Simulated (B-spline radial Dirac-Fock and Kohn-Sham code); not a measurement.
# Elastic scattering of 72.1 keV positrons by the Es atom

Calculated with a B-spline atomic structure program, using relativistic (Dirac) partial waves in the static field of the Dirac-Fock atom, without polarisation or absorption potentials.

Input of the calculation (task.json; shells as n, l, electrons):

```json
{"items": [{
  "Z": 99,
  "q": 0,
  "cfg": [[1, 0, 2], [2, 0, 2], [2, 1, 6], [3, 0, 2], [3, 1, 6], [3, 2, 10], [4, 0, 2], [4, 1, 6], [4, 2, 10], [4, 3, 14], [5, 0, 2], [5, 1, 6], [5, 2, 10], [5, 3, 11], [6, 0, 2], [6, 1, 6], [7, 0, 2]],
  "A": 252,
  "rrms": 5.8505,
  "do": "elastic",
  "energies": [[72100.0, 1]],
  "theta": [0, 0.5, 1, 2, 4, 8, 12, 16, 24, 32, 45, 60, 75, 90, 105, 120, 135, 150, 165, 180]
}]}
```

Run with: `python xray2_run.py task.json out`

```tsv
θ (°)	dσ/dΩ (a₀²/sr)	Sherman function
0	985	0.000
0.5	549	0.000
1	235	0.000
2	63.4	0.000
4	9.18	0.000
8	1.04	0.001
12	0.272	0.001
16	0.105	0.002
24	0.0259	0.003
32	0.00924	0.004
45	0.00274	0.007
60	0.000989	0.009
75	0.000459	0.011
90	0.000253	0.012
105	0.000160	0.012
120	0.000113	0.011
135	8.67e-05	0.009
150	7.24e-05	0.006
165	6.52e-05	0.003
180	6.29e-05	0.000
```

The total elastic cross section is 1.26 a₀², the first transport cross section 0.00777 a₀² and the second, weighted with (3/2) sin²θ, 0.0187 a₀². The mean deflection is ⟨1 − cos θ⟩ = 0.00617, and 0.063 % of the collisions scatter beyond 90°.
